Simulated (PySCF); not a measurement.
B(H)3(CO) cation (CH3BO), SMILES B.[C-]#[O+] (of its parts, which are bonded in the computed structure), charge +1, multiplicity 2. Atoms are numbered in the order given.

```xyz
6

B     -1.3267    -0.1102     0.0000
H     -1.7669    -0.2613    -1.1194
H     -2.1071     0.9001     0.0000
H     -1.7669    -0.2613     1.1194
O      1.3526     0.0225     0.0000
C      0.2423    -0.0011     0.0000
```
Charge +1, spin multiplicity 2.

Coordinates come from a ωB97X-D3(BJ)/def2-TZVP optimisation. The geometry has at least one imaginary mode, so it is a saddle point at that level. The multiplicity is an assumed one; other spin states were not compared. The isomer is the one that the SMILES or the coordinates give; other isomers of the formula were not compared.

Calculation: CAM-B3LYP/def2-TZVPD (PySCF).

Mulliken values depend strongly on the basis, most of all with diffuse functions as here. Atomic charges (e):

```json
[
 {"atom": "B1", "meta-Löwdin": "-0.30", "Mulliken": "-0.21", "Mulliken spin": "0.46"},
 {"atom": "H2", "meta-Löwdin": "0.19", "Mulliken": "0.20", "Mulliken spin": "0.08"},
 {"atom": "H3", "meta-Löwdin": "0.30", "Mulliken": "0.31", "Mulliken spin": "0.32"},
 {"atom": "H4", "meta-Löwdin": "0.19", "Mulliken": "0.20", "Mulliken spin": "0.08"},
 {"atom": "O5", "meta-Löwdin": "0.04", "Mulliken": "0.05", "Mulliken spin": "0.05"},
 {"atom": "C6", "meta-Löwdin": "0.57", "Mulliken": "0.45", "Mulliken spin": "0.01"}
]
```
